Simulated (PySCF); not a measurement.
In(Cl)(OH)2(OH2) (ClH₄InO₃), SMILES O.[OH][In]([OH])[Cl] (of its parts, which are bonded in the computed structure), neutral, multiplicity 1.

Geometry optimised at PBE0-D3(BJ)/def2-SVP. The geometry has at least one imaginary mode, so it is a saddle point at that level. The structure was generated by enumeration; whether it is a known compound was not checked. The def2 effective core potentials stand for the cores of In; spin–orbit coupling is left out. Other conformers were not sampled.

These are PBE/def2-TZVP run with PySCF values and carry that method's errors.

Isolated molecule, no solvent.

### Question
Estimate the frontier levels, gap, dipole moment and polarisability. (An estimate is asked for; the answer gives what the named calculation found.)

### Answer

```json
{
  "highest_occupied_level": "-6.88 eV",
  "lowest_empty_level": "-2.65 eV",
  "orbital_gap": "4.23 eV",
  "dipole_moment": "1.54 D",
  "quadrupole, principal values (traceless, Buckingham form, about the centre of nuclear charge)": "-12.59, 5.94, 6.65 D·Å",
  "mean_static_polarisability": "63.4 bohr³ (9.39 Å³)",
  "polarisability_principal_values": "50.3, 62.6, 77.3 bohr³"
}
```
